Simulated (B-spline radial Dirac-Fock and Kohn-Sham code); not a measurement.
## Lr³⁶⁺: L3-M45M45 lines in intermediate coupling

System: lawrencium as Lr³⁶⁺, 1s2 2s2 2p6 3s2 3p6 3d10 4s2 4p6 4d10 4f14 5s2 5p5.

The computed values come from a radial atomic solver: Dirac-Fock (average of configuration) total-energy differences with a finite nucleus, the Breit interaction including its frequency dependence, and self-energy and vacuum-polarisation corrections. The two-hole levels come from diagonalising the Coulomb interaction among the jj configurations; intensities are independent-particle Coulomb rates. Kinetic energies are from the vacuum level. Correlation energy is missing from these numbers. Open outer shells are spectators and are not coupled to the holes.

```csv
kinetic energy (eV),J,leading jj holes (weight),leading LS term (weight),intensity (%)
10640.8,0,M4M4 (1.00),³P0 (0.56),0.5
10675.7,2,M4M4 (1.00),³F2 (0.65),2.7
10964.6,4,M4M5 (1.00),¹G4 (0.83),47.2
10965.7,1,M4M5 (1.00),³P1 (1.00),0.4
10972.4,2,M4M5 (1.00),³P2 (0.51),6.1
10986.7,3,M4M5 (1.00),³F3 (1.00),8.1
11242.4,0,M5M5 (1.00),¹S0 (0.56),1.4
11272.6,2,M5M5 (1.00),¹D2 (0.48),7.6
11285.0,4,M5M5 (1.00),³F4 (0.83),25.9
```

The strongest line, by its leading LS label ¹G4, lies at 10964.6 eV. The mean weight of the leading component is 1.00 in jj and 0.71 in LS coupling, so jj labels describe these levels better.
